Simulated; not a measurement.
Reactions of `[CH3][GaH][BH]CO`.

Isolated molecules relaxed with PBE0-D4/def2-TZVP; ΔE leaves out vibrations. CCSD(T)/CBS is the MP2 limit (def2-TZVPP, def2-QZVPP) plus CCSD(T) − MP2 in def2-TZVPP, frozen cores. This one scheme is used for every species. For Br, Ga outer-core shells are correlated without core-valence functions, which leaves a few kJ/mol of doubt a bond. Scalar relativity is left out up to krypton. One conformer a species, not always the lowest. Close contacts that the SMILES don't draw, and that count in the energies: O···Ga 2.46 Å in `[CH3][GaH][BH]CO`; O···B 1.68 Å in `BCO`; B···O 1.69 Å in `OCBBCl`.

Order these by ΔE at CCSD(T)/CBS, lowest first. (An estimate is asked.)
A. `[CH3][GaH][BH]CO` + `O=C=NBCl` → `[CH3][GaH][N]=C=O` + `OCBBCl`
B. `[CH3][GaH][BH]CO` + HBr → `OCBBr` + `[CH3][GaH2]`
C. `[CH3][GaH][BH]CO` + H–F → `OCBF` + `[CH3][GaH2]`
D. `[CH3][GaH][BH]CO` + `N=C[SiH3]` → `[CH3][GaH]/[N]=C\[SiH3]` + `BCO`
E. `[CH3][GaH][BH]CO` + ethylmethylamine → `CC[N](C)[GaH][CH3]` + `BCO`
F. `[CH3][GaH][BH]CO` + `SS` → `[CH3][GaH][S]S` + `BCO`
G. `[CH3][GaH][BH]CO` + `CC[N](C)[AlH2]` → `CC[N](C)[GaH][CH3]` + `OC[BH][AlH2]`
H. `[CH3][GaH][BH]CO` + `C=C(N)O` → `OBCO` + `C=[C](N)[GaH][CH3]`

H (-2.00 eV), C (-1.41 eV), F (-1.05 eV), B (-0.94 eV), E (-0.57 eV), D (-0.34 eV), A (+0.23 eV), G (+0.73 eV).

Largest T1 diagnostic: 0.016, for `O=C=NBCl`.

Wall times of runs on species here (2 to 18 atoms): PBE0-D4/def2-TZVPP single point (21 runs), 0.15 to 13 s each on 2 to 4 threads, plus one NVIDIA H100 GPU for 4 of the runs; PBE0-D4/def2-TZVP vibrational analysis (14 runs), 1.2 s to 3 min each on 2 to 4 threads. They ran on various AMD EPYC and Arm Neoverse processors (where recorded). Some hosts and some GPUs were shared, so the times are rough. The program was a development build.
